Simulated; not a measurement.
Calculated with an electronic-structure code (gas phase, PBE0-D4/def2-TZVP geometries, no zero-point term in ΔE). CCSD(T)/CBS adds triple-zeta CCSD(T) − MP2 to the extrapolated MP2 energy (def2 sets, frozen cores). Double bonds are as drawn, so ΔE can hold a change between cis and trans. Functionals use def2-TZVPP. B3LYP here is the variant with VWN-RPA as its local correlation; programs differ in this. For Ge outer-core shells are correlated without core-valence functions, which leaves a few kJ/mol of doubt a bond. Scalar relativity is left out up to krypton. One conformer a species, not always the lowest.

`F[SiH](Cl)[O][GeH3]` + `C/N=C\[SiH3]` → `C/N=[CH]\[GeH3]` + `F[SiH](Cl)O[SiH3]`  (redistribution)

```json
{"level": "PBE-D4", "ΔE (kcal/mol)": "-11.9", "difference from CCSD(T)/CBS": "2.1"}
{"level": "r2SCAN-D4", "ΔE (kcal/mol)": "-13.1", "difference from CCSD(T)/CBS": "0.9"}
{"level": "PBE0-D4", "ΔE (kcal/mol)": "-12.5", "difference from CCSD(T)/CBS": "1.5"}
{"level": "B3LYP-D4", "ΔE (kcal/mol)": "-13.3", "difference from CCSD(T)/CBS": "0.7"}
{"level": "ωB97X-V", "ΔE (kcal/mol)": "-12.4", "difference from CCSD(T)/CBS": "1.6"}
{"level": "ωB97M-V", "ΔE (kcal/mol)": "-12.8", "difference from CCSD(T)/CBS": "1.2"}
{"level": "B2PLYP", "ΔE (kcal/mol)": "-13.5", "difference from CCSD(T)/CBS": "0.5"}
{"level": "PBE", "ΔE (kcal/mol)": "-12.0", "difference from CCSD(T)/CBS": "2.0"}
{"level": "PBE0", "ΔE (kcal/mol)": "-12.6", "difference from CCSD(T)/CBS": "1.4"}
{"level": "B3LYP", "ΔE (kcal/mol)": "-13.5", "difference from CCSD(T)/CBS": "0.5"}
{"level": "HF/def2-TZVPP", "ΔE (kcal/mol)": "-13.7", "difference from CCSD(T)/CBS": "0.3"}
{"level": "CCSD/def2-TZVPP", "ΔE (kcal/mol)": "-13.6", "difference from CCSD(T)/CBS": "0.4"}
{"level": "HF/def2-QZVPP", "ΔE (kcal/mol)": "-13.7", "difference from CCSD(T)/CBS": "0.3"}
{"level": "MP2/def2-QZVPP", "ΔE (kcal/mol)": "-14.2", "difference from CCSD(T)/CBS": "-0.2"}
{"level": "MP2/CBS(def2)", "ΔE (kcal/mol)": "-14.5", "difference from CCSD(T)/CBS": "-0.5"}
{"level": "CCSD/CBS(def2)", "ΔE (kcal/mol)": "-14.3", "difference from CCSD(T)/CBS": "-0.3"}
{"level": "CCSD(T)/CBS", "ΔE (kcal/mol)": "-14.0", "difference from CCSD(T)/CBS": "0"}
```

Largest T1 diagnostic among the species: 0.012.

CCSD(T)/CBS has its own doubt, a few kJ/mol and more with outer-core shells, so smaller differences from it don't rank the levels.

Wall times of runs on species here (9 to 11 atoms): PBE-D4/def2-TZVPP single point (4 runs), 2.2 to 3.6 s each; B3LYP-D4/def2-TZVPP single point (4 runs), 4.1 to 6.5 s each; wB97X-V/def2-TZVPP single point (4 runs), 7 to 12 s each; wB97M-V/def2-TZVPP single point (4 runs), 11 to 17 s each; PBE0-D4/def2-TZVP relaxation (4 runs), 21 to 85 s each; CCSD(T)/def2-TZVPP single point (4 runs), 2 to 8.3 min each. They ran on 2 to 4 threads of Arm Neoverse V1 or Arm Neoverse V2. The hosts were shared with other jobs. The program was a development build.
